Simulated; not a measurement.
C4H13GaN2, SMILES `CN(C)[NH][Ga]([CH3])[CH3]`, relaxed with RKS PBE0-D4/def2-TZVP from a GFN2-xTB geometry. The force threshold is 0.005 eV/Å; the program also tests the step.

The species carries charge 0 and has multiplicity 1.

Start:

```xyz
20

C     0.545    0.279    2.312
N    -0.174    0.630    1.101
C    -0.802    1.934    1.219
N     0.677    0.577   -0.034
Ga    0.157   -0.710   -1.238
C     1.301   -0.926   -2.917
C    -1.507   -1.723   -0.674
H     0.981   -0.711    2.174
H     1.353    0.992    2.542
H    -0.152    0.250    3.148
H    -1.340    2.139    0.293
H    -0.069    2.738    1.389
H    -1.509    1.918    2.047
H     1.448    1.246    0.021
H     2.108   -0.190   -2.926
H     0.703   -0.792   -3.822
H     1.746   -1.923   -2.965
H    -1.299   -2.330    0.209
H    -1.868   -2.380   -1.468
H    -2.299   -1.019   -0.411
```

Task: By how much does the energy fall, and how many steps does the optimiser take? (An estimate is asked.)

Result: Computed: 14.77 kJ/mol, in 35 steps, 8 of them rejected.

Task: Which bonds change most? (Estimate.)

Result: The calculation gave: Ga5–C6 from 2.043 to 1.967 Å; Ga5–C7 from 2.028 to 1.960 Å; N2–N4 from 1.419 to 1.400 Å; N2–C3 from 1.452 to 1.445 Å.

Task: Give the relaxed structure. (An estimate is asked.)

Result: The calculation gave: 
```xyz
20

C     0.562    0.403    2.361
N    -0.226    0.681    1.182
C    -0.769    2.019    1.206
N     0.520    0.464    0.017
Ga    0.086   -0.814   -1.225
C     1.297   -0.912   -2.772
C    -1.504   -1.891   -0.837
H     0.911   -0.629    2.328
H     1.444    1.065    2.442
H    -0.051    0.540    3.256
H    -1.395    2.171    0.327
H     0.021    2.793    1.207
H    -1.380    2.155    2.102
H     1.326    1.083   -0.059
H     2.108   -0.186   -2.695
H     0.751   -0.719   -3.700
H     1.735   -1.909   -2.857
H    -1.237   -2.943   -0.703
H    -2.225   -1.841   -1.656
H    -1.976   -1.530    0.077
```

Wall-clock time of a run on this molecule (20 atoms): PBE0-D4/def2-TZVP relaxation, 57 s. It ran on one NVIDIA H100 GPU, with 2 threads (processor not recorded). The GPU was shared, and the program was a development build.
